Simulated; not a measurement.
Reaction (hydrogen abstraction from a Ge–H bond): `N#[C][GeH]([F])[F]` + Cl• → `N#[C][Ge]([F])[F]`• + HCl

Computed with an electronic-structure code on PBE0-D4/def2-TZVP structures; ΔE is electronic, products minus reactants. CCSD(T)/CBS is the MP2 limit (def2-TZVPP, def2-QZVPP) plus CCSD(T) − MP2 in def2-TZVPP, frozen cores. This one scheme is used for every species, atoms too. DFT in def2-TZVPP. Open shells (•) are unrestricted, without spin–orbit coupling. Spin–orbit coupling would lower the free atoms: a little for Cl. Bonds to Ge are less sure, by a few kJ/mol each and by 10 to 20 or more in all where they break to atoms, as the def2 sets lack core-valence functions. Scalar relativity is left out up to krypton.

`N#[C][GeH]([F])[F]`:

Cartesian coordinates in Å:
```
N -1.467 1.253 1.596
C -0.793 0.678 0.862
Ge 0.301 -0.221 -0.419
F -0.207 -1.855 -0.432
F 1.892 -0.220 0.212
H 0.274 0.365 -1.819
```

`N#[C][Ge]([F])[F]`•:

Cartesian coordinates in Å:
```
N -1.216 1.241 1.536
C -0.534 0.652 0.817
Ge 0.795 -0.248 -0.252
F 0.395 -1.920 -0.229
F 0.560 0.275 -1.873
```

HCl:

```xyz
2

Cl    0.611    0.057   -0.178
H    -0.611   -0.057    0.178
```

**Question.** Is it downhill or uphill in electronic energy at CCSD(T)/CBS, and by how much? (Estimate.)

**Answer.** The calculation gave: Downhill: ΔE = -54.6 kJ/mol.

**Question.** What do these levels give: PBE-D4, revPBE-D4, r2SCAN-D4, BHLYP-D4, PBE0, r2SCAN0, MP2/def2-SVP, SCS-MP2/def2-TZVPP, CCSD/def2-TZVPP, HF/def2-QZVPP, HF/CBS(def2), CCSD/CBS(def2)? (Best estimate.)

**Answer.** The calculation gave: PBE-D4 -91.4, revPBE-D4 -88.2, r2SCAN-D4 -78.8, BHLYP-D4 -45.9, PBE0 -73.0, r2SCAN0 -65.8, MP2/def2-SVP -40.5, SCS-MP2/def2-TZVPP -49.7, CCSD/def2-TZVPP -43.7, HF/def2-QZVPP -14.2, HF/CBS(def2) -14.3, CCSD/CBS(def2) -47.9 kJ/mol.

Largest T1 diagnostic among the species: 0.015.

At CCSD(T), def2-SVP lies +21.3 kJ/mol from the extrapolated value and def2-TZVPP +4.2 kJ/mol. From r2SCAN to r2SCAN0 (25 % exact exchange), in def2-TZVPP and without D4, ΔE moves by +13.1 kJ/mol.

Wall times of runs on species here (2 to 6 atoms): revPBE-D4/def2-TZVPP single point (3 runs), 0.2 to 5.5 s each; BHLYP-D4/def2-TZVPP single point (3 runs), 0.25 to 8.6 s each; r2SCAN-D4/def2-TZVPP single point (3 runs), 0.6 to 11 s each; CCSD(T)/def2-SVP single point (3 runs), 0.1 to 26 s each; PBE0-D4/def2-TZVP relaxation (3 runs), 0.65 to 54 s each; PBE0-D4/def2-TZVP vibrational analysis (2 runs), 1.5 s to 3 min each. They ran on 2 threads (processor not recorded). The program was a development build.
